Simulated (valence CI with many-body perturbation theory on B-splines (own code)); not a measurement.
## E1 line list for Th⁸⁺

Computed by valence CI with perturbative core correlation (CI+MBPT): four valence electrons over a frozen Dirac-Fock core [Xe] 4f14 5d10, radial functions for each j: 7 s, 7 p, 7 d, 7 f, 4 g, 2 h, with the one-electron correlation potential Σ1 (screened to all orders), the two-electron term Σ2, the three-electron term Σ3, Breit, model QED; selected single and double excitations, second order for the rest, scaled by the run's own slope (own B-spline code, finite nucleus).

No measured levels were compared; by estimate levels hold to about 250 cm⁻¹ or 0.2 % of their energy and the worst to 1 %, as in measured heavy ions of charge 2 to 7; those with d or f electrons hold less well. The list stops below the first excitations out of the core.

Lines 1 to 50 of 532 in falling wavelength, among levels below 466520 cm⁻¹, chosen from the strongest by gf and those to the six lowest levels. Wavelengths and rates use the calculated energies, so an error of 500 cm⁻¹ moves a line at 4156 Å by 2.1 % and its rate by three times that or more. Electric multipoles are in the length gauge, E1 and E2 with the static RPA response of the core. Weak lines are less certain than strong ones. Lines between different terms over intervals too small for the method are left out, as are lines whose strength nearly cancels. Where a level lies close to another of its J and parity, the split of strength between their lines is uncertain. The highest levels of a list are the least certain.

Levels are named by their leading jj configuration (3d3/2^4 stands for four electrons in 3d with j = 3/2), which in mixed levels can hold well under half, so a name can repeat and another be missing. Letters in brackets count levels of one name in rising energy.

| λ vac (Å) | Upper | Lower | A (s⁻¹) | S (a.u.) with core polarisation | S without |
| --- | --- | --- | --- | --- | --- |
| 4156 | (5f5/2 6s 6p1/2 6p3/2) J=5 | (5f7/2^2 6s^2) J=6 | 6.02e+05 | 2.35e-01 | 2.96e-01 |
| 3881 | (5f7/2 6s 6p1/2 6p3/2) J=4 [a] | (5f5/2 5f7/2 6s^2) J=5 | 2.62e+05 | 6.80e-02 | 8.61e-02 |
| 3658 | (5f7/2 6s 6p1/2 6p3/2) J=5 [b] | (5f5/2 5f7/2 6s^2) J=6 | 5.62e+05 | 1.49e-01 | 1.86e-01 |
| 3443 | (5f7/2 6s 6p1/2 6p3/2) J=3 [b] | (5f7/2^2 6s^2) J=4 | 5.43e+05 | 7.67e-02 | 9.62e-02 |
| 3386 | (5f7/2 6s 6p1/2 6p3/2) J=6 | (5f7/2^2 6s^2) J=6 | 3.30e+05 | 8.21e-02 | 1.05e-01 |
| 3193 | (5f7/2 6s 6p1/2 6p3/2) J=4 [c] | (5f7/2^2 6s^2) J=4 | 4.37e+05 | 6.31e-02 | 7.99e-02 |
| 2930 | (6s 6p1/2^2 6p3/2) J=2 | (5f7/2 6s^2 6p1/2) J=3 | 1.88e+06 | 1.17e-01 | 1.48e-01 |
| 2758 | (6s 6p1/2 6p3/2^2) J=3 | (5f5/2 6s^2 6p3/2) J=4 | 7.35e+05 | 5.33e-02 | 6.89e-02 |
| 2513 | (6s^2 6p1/2 7p1/2) J=0 | (6s^2 6p3/2 6d5/2) J=1 | 5.87e+06 | 4.59e-02 | 4.91e-02 |
| 2436 | (5f7/2 6s 6p1/2 6p3/2) J=5 [c] | (5f5/2 5f7/2 6s^2) J=6 | 4.24e+06 | 3.33e-01 | 4.25e-01 |
| 2436 | (5f7/2 6s 6p1/2 6p3/2) J=5 [b] | (5f7/2^2 6s^2) J=6 | 9.56e+05 | 7.50e-02 | 9.45e-02 |
| 2414 | (5f5/2 6s 6p1/2 6p3/2) J=3 [d] | (5f7/2^2 6s^2) J=4 | 2.18e+06 | 1.06e-01 | 1.33e-01 |
| 2402 | (5f7/2 6s 6p1/2 6p3/2) J=4 [c] | (5f5/2 5f7/2 6s^2) J=5 | 1.27e+06 | 7.79e-02 | 9.84e-02 |
| 2352 | (5f5/2 6s 6p1/2 6p3/2) J=2 [c] | (5f5/2^2 6s^2) J=2 | 1.61e+06 | 5.17e-02 | 6.65e-02 |
| 2337 | (5f5/2 6s 6p1/2 6p3/2) J=2 [d] | (5f5/2 5f7/2 6s^2) J=2 | 1.24e+06 | 3.89e-02 | 4.96e-02 |
| 2301 | (6s^2 6p3/2 6d5/2) J=3 | (5f5/2^2 6s^2) J=4 | 9.77e+05 | 4.11e-02 | 5.28e-02 |
| 2287 | (5f7/2 6s 6p1/2 6p3/2) J=3 [b] | (5f5/2^2 6s^2) J=4 | 3.36e+06 | 1.39e-01 | 1.79e-01 |
| 2278 | (6s 6p1/2^2 6p3/2) J=2 | (5f5/2 6s^2 6p1/2) J=3 | 7.67e+04 | 2.24e-03 | 2.79e-03 |
| 2210 | (5f7/2 6s 6p1/2 6p3/2) J=5 [b] | (5f5/2 5f7/2 6s^2) J=5 | 1.32e+06 | 7.72e-02 | 9.93e-02 |
| 2181 | (5f7/2 6s 6p1/2 6p3/2) J=2 [c] | (5f5/2 5f7/2 6s^2) J=1 | 2.51e+06 | 6.42e-02 | 8.15e-02 |
| 2174 | (5f7/2 6s 6p1/2 6p3/2) J=4 [c] | (5f5/2^2 6s^2) J=4 | 1.41e+06 | 6.44e-02 | 8.40e-02 |
| 2165 | (5f5/2 6s 6p1/2 6p3/2) J=2 [e] | (5f5/2 5f7/2 6s^2) J=2 | 1.52e+06 | 3.82e-02 | 4.79e-02 |
| 2127 | (5f5/2 6s 6p1/2 6p3/2) J=3 [d] | (5f5/2 5f7/2 6s^2) J=4 | 1.76e+06 | 5.86e-02 | 7.46e-02 |
| 2103 | (5f5/2 6s 6p1/2 6p3/2) J=4 [b] | (5f5/2 5f7/2 6s^2) J=5 | 1.67e+06 | 6.91e-02 | 8.78e-02 |
| 2101 | (5f7/2 6s 6p1/2 6p3/2) J=2 [b] | (5f5/2^2 6s^2) J=2 | 2.89e+06 | 6.62e-02 | 8.45e-02 |
| 2080 | (6s 6p1/2 6p3/2^2) J=0 | (5f5/2 6s^2 6p3/2) J=1 | 1.05e+07 | 4.66e-02 | 6.05e-02 |
| 2027 | (6s^2 6p1/2 6d5/2) J=2 | (5f5/2 6s^2 6p3/2) J=2 | 2.03e+06 | 4.17e-02 | 5.57e-02 |
| 1980 | (6s 6p1/2^2 6d5/2) J=2 | (6s^2 6p3/2 6d5/2) J=3 | 2.06e+06 | 3.94e-02 | 5.35e-02 |
| 1977 | (5f7/2 6s 6p1/2 6p3/2) J=4 [d] | (5f5/2 5f7/2 6s^2) J=4 | 4.10e+06 | 1.41e-01 | 1.80e-01 |
| 1971 | (6s 6p1/2^2 6d5/2) J=3 | (5f7/2 6s 6p1/2 6p3/2) J=4 [b] | 1.93e+06 | 5.11e-02 | 6.72e-02 |
| 1955 | (6s^2 6p1/2 6d5/2) J=3 | (5f5/2 6s^2 6p3/2) J=4 | 3.46e+06 | 8.92e-02 | 1.07e-01 |
| 1932 | (5f7/2 6s 6p1/2 6p3/2) J=3 [c] | (5f5/2 5f7/2 6s^2) J=4 | 3.88e+06 | 9.67e-02 | 1.24e-01 |
| 1926 | (5f5/2 6s 6p1/2 6p3/2) J=4 [b] | (5f5/2^2 6s^2) J=4 | 2.38e+06 | 7.56e-02 | 9.70e-02 |
| 1912 | (6s 6p1/2^2 6d3/2) J=1 | (6s^2 6p3/2 6d3/2) J=1 | 3.06e+07 | 3.17e-01 | 3.48e-01 |
| 1912 | (5f7/2 6s 6p1/2 6p3/2) J=3 [c] | (5f5/2 5f7/2 6s^2) J=3 | 3.89e+06 | 9.38e-02 | 1.21e-01 |
| 1894 | (6s 6p1/2 6p3/2^2) J=1 [b] | (5f7/2 6s^2 6p3/2) J=2 | 5.67e+06 | 5.70e-02 | 7.33e-02 |
| 1883 | (6s 6p1/2^2 6d5/2) J=2 | (5f7/2 6s 6p1/2 6p3/2) J=2 [a] | 2.24e+06 | 3.69e-02 | 4.69e-02 |
| 1826 | (5f7/2 6s 6p1/2 6p3/2) J=5 [c] | (5f7/2^2 6s^2) J=6 | 1.50e+06 | 4.95e-02 | 6.41e-02 |
| 1809 | (5f7/2 6s 6p1/2 6p3/2) J=4 [d] | (5f5/2 5f7/2 6s^2) J=5 | 4.75e+06 | 1.25e-01 | 1.62e-01 |
| 1800 | (6s 6p1/2^2 6d3/2) J=1 | (6s^2 6p1/2 7s) J=1 | 4.59e+07 | 3.97e-01 | 4.20e-01 |
| 1799 | (6s 6p1/2^2 6d3/2) J=1 | (6s^2 6p1/2 7s) J=0 | 4.32e+07 | 3.73e-01 | 4.05e-01 |
| 1793 | (6s^2 6p1/2 6d5/2) J=3 | (5f5/2 6s^2 6p3/2) J=3 | 3.14e+06 | 6.25e-02 | 8.27e-02 |
| 1784 | (6s 6p1/2^2 6p3/2) J=1 | (5f5/2 6s^2 6p1/2) J=2 | 2.55e+07 | 2.14e-01 | 2.80e-01 |
| 1782 | (5f5/2 6s 6p1/2 6p3/2) J=3 [d] | (5f5/2^2 6s^2) J=4 | 3.12e+06 | 6.11e-02 | 7.81e-02 |
| 1777 | (6s^2 6p1/2 7p1/2) J=1 | (6s^2 6p3/2 6d3/2) J=0 | 5.32e+06 | 4.42e-02 | 4.41e-02 |
| 1762 | (6s^2 6p1/2 6d5/2) J=2 | (5f5/2 6s^2 6p3/2) J=3 | 6.34e+06 | 8.55e-02 | 1.07e-01 |
| 1758 | (6s 6p1/2 6p3/2^2) J=1 [a] | (5f5/2 6s^2 6p3/2) J=1 | 5.45e+06 | 4.39e-02 | 5.69e-02 |
| 1737 | (6s^2 6p1/2 7p1/2) J=1 | (6s^2 6p3/2 6d3/2) J=1 | 1.28e+08 | 9.92e-01 | 1.05e+00 |
| 1696 | (5f7/2 6s 6p1/2 6p3/2) J=5 [c] | (5f5/2 5f7/2 6s^2) J=5 | 3.48e+06 | 9.21e-02 | 1.18e-01 |
| 1681 | (6s 6p1/2^2 6p3/2) J=2 | (6s^2 6p3/2^2) J=2 | 1.27e+06 | 1.49e-02 | 2.25e-02 |

Cost: the calculation behind this took 4.1 min on one thread of Intel Xeon at 2.3 GHz. The host was shared with other jobs, which can slow a run.
